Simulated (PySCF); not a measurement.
CdTe (SMILES [Cd]=[Te]), singlet, at a GFN2-xTB geometry (such geometries of metal compounds can be far from the true shape) (core potentials on Cd, Te).

PySCF was given this input:
```python
from pyscf import gto, scf, dft, tdscf

mol = gto.M(
    atom='''
Cd   -0.000000   -0.000000   -1.302979
Te    0.000000    0.000000    1.202750
''',
    basis='def2-svp',
    ecp={'Cd': 'def2-svp', 'Te': 'def2-svp'},
    charge=0,
    spin=0,
    verbose=4,
)

mf = dft.RKS(mol)
mf.xc = 'b3lyp'
mf.kernel()
td = mf.TDA()
td.nstates = 5
td.kernel()
td.analyze(verbose=3)
```

Q: What does this run give for the dipole moment, HOMO-LUMO gap, excitation energies found, nuclear repulsion energy, number of basis functions, HOMO energy?

A: 
```json
{
  "dipole_moment": "4.48 D",
  "HOMO-LUMO gap": "1.39 eV",
  "excitation_energies_found": "0.50, 0.50, 3.61, 3.61, 3.70 eV",
  "nuclear_repulsion_energy": "101.3697 Eh",
  "number_of_basis_functions": "57",
  "HOMO energy": "-5.56 eV"
}
```
